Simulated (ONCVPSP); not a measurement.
## Scattering properties, ONCV potential for Cr (Z = 24)

```
Element                 : Cr (Z = 24)
Generator               : ONCVPSP 4.0.1
Type                    : optimised norm-conserving Vanderbilt (ONCV)
Functional              : PBEsol
Relativity              : scalar-relativistic
Frozen core             : [Ne]
Valence charge          : 14
Reference configuration : 3s2 3p6 3d5.5 4s0.5
Partial waves           : 3s+4s: rc 1.65 bohr, ncon 4, nbas 8, qcut 9.4 1/bohr, 2 projectors; 3p: rc 1.45 bohr, ncon 3, nbas 8, qcut 9 1/bohr, 2 projectors, debl 1.1 Ha; 3d: rc 1.10 bohr, ncon 4, nbas 8, qcut 8.7 1/bohr, 1 projector
Local potential         : polynomial inside 0.90 bohr (lpopt 5, dvloc0 6 Ha)
Core correction         : none
```

In the p channel the program set the typed energies aside and used -1.619, 0.250 Ha.

The phase is arctan(r·R′/R) of the radial function R(r), unwrapped; energies in Ha, scanned from -4 to 5 Ha. A pole is an energy at which the radial function vanishes at the test radius. The pseudo phase is shifted by a multiple of π to meet the all-electron one at the reference energy, and phase errors are pseudo minus all-electron; the curves can meet again beyond the range given. Levels narrower than the energy grid can be missing from the lists of poles.

| channel | radius (bohr) | reference energy (Ha) | poles, all-electron | poles, pseudo | unbroken range about the reference energy with phases within 0.05 rad | phase error 1 Ha above the reference energy (rad) |
| --- | --- | --- | --- | --- | --- | --- |
| s | 1.67 | -0.14 | -2.41 | -2.41 | the whole range | -0.000 |
| p | 1.47 | -1.62 | -0.89 | -0.89 | the whole range | -0.000 |
| d | 1.11 | -0.07 | 2.39 | 2.57 | below 3.9 | +0.005 |

Phases in the p channel:

```tsv
E (Ha)	all-electron	pseudo
-3.98	1.124	1.124
-3.50	1.025	1.025
-3.02	0.829	0.829
-2.54	0.325	0.324
-2.06	-0.708	-0.708
-1.58	-1.282	-1.282
-1.10	-1.508	-1.508
-0.62	-1.633	-1.633
-0.14	-1.724	-1.724
0.34	-1.809	-1.809
0.82	-1.903	-1.903
1.30	-2.026	-2.026
1.78	-2.215	-2.215
2.26	-2.545	-2.546
2.74	-3.100	-3.101
3.22	-3.691	-3.693
3.70	-4.060	-4.062
4.18	-4.263	-4.265
4.66	-4.385	-4.386
```

Timing: the ONCVPSP run behind this took 2.2 s of wall time on one thread (processor not recorded).
